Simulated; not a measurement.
`C[SiH2]O[SiH3]` → `[CH2]` (triplet) + `[SiH3]O[SiH3]` at 400 K and 1 bar (formal loss of a carbene).

Isolated molecules relaxed with PBE0-D4/def2-TZVP; ΔE leaves out vibrations. CBS: MP2 limit from def2 TZ/QZ plus the TZ coupled-cluster correction, frozen cores. This one scheme is used for every species. Triplets are unrestricted, without spin–orbit coupling. One conformer a species, not always the lowest.

```json
{"species": "`C[SiH2]O[SiH3]`", "CCSD(T)/CBS energy (Eh)": "-696.28988", "H − E (kJ/mol)": "255.0", "S (J/(mol·K))": "409.0"}
{"species": "`[CH2]` (triplet)", "CCSD(T)/CBS energy (Eh)": "-39.09499", "H − E (kJ/mol)": "59.0", "S (J/(mol·K))": "205.7"}
{"species": "`[SiH3]O[SiH3]`", "CCSD(T)/CBS energy (Eh)": "-657.01000", "H − E (kJ/mol)": "172.0", "S (J/(mol·K))": "360.5"}
```

H − E and S are ideal-gas, rigid-rotor, harmonic terms from PBE0-D4/def2-TZVP, for one conformer and one mirror image of each species, with the whole ground term of open shells counted as degenerate. 1 Eh = 2625.50 kJ/mol, R = 8.31446 J/(mol·K).

Task: By hand: ΔE, ΔH, ΔS and ΔG.

Result: ΔE = (-39.09499) + (-657.01000) − (-696.28988) = 0.18489 Eh = 485.4 kJ/mol. Δ(H − E) = 59.0 + 172.0 − 255.0 = -24.0, so ΔH = 461.4 kJ/mol. ΔS = 205.7 + 360.5 − 409.0 = 157.2 J/(mol·K). ΔG = 461.4 − 400 × (157.2)/1000 = 398.5 kJ/mol.

Task: By hand: the equilibrium constant, and the temperature at which ΔG would vanish if ΔH and ΔS stayed fixed.

Result: log₁₀ K = −ΔG/(RT ln 10) = -52.0. ΔG = 0 at ΔH/ΔS = 2935 K, far beyond where these terms or the molecules hold.

The number of gas molecules changes by +1, which sets the sign of ΔS. A doubt of 5 kJ/mol in ΔE shifts log₁₀ K by 0.7 here. Other conformers and mirror images would add mixing entropy, several J/(mol·K) or more a flexible species. Modes under 60 cm⁻¹, often nearly free rotors, make the harmonic entropy too high. A triplet takes part, so the spin changes. These are equilibria of isolated gas molecules and say nothing of rates. Largest T1 diagnostic: 0.011 (customary marks: 0.02 for closed shells, 0.045 for open ones).

Wall-clock times of runs on species here (3 to 12 atoms): PBE0-D4/def2-TZVP relaxation (3 runs), 2.4 to 47 s each; PBE0-D4/def2-TZVP vibrational analysis (3 runs), 1.9 s to 6.1 min each. They ran on 2 to 4 threads of AMD EPYC 7R13 or Arm Neoverse V2 (where recorded). Some hosts were shared, so the times are rough. The program was a development build.
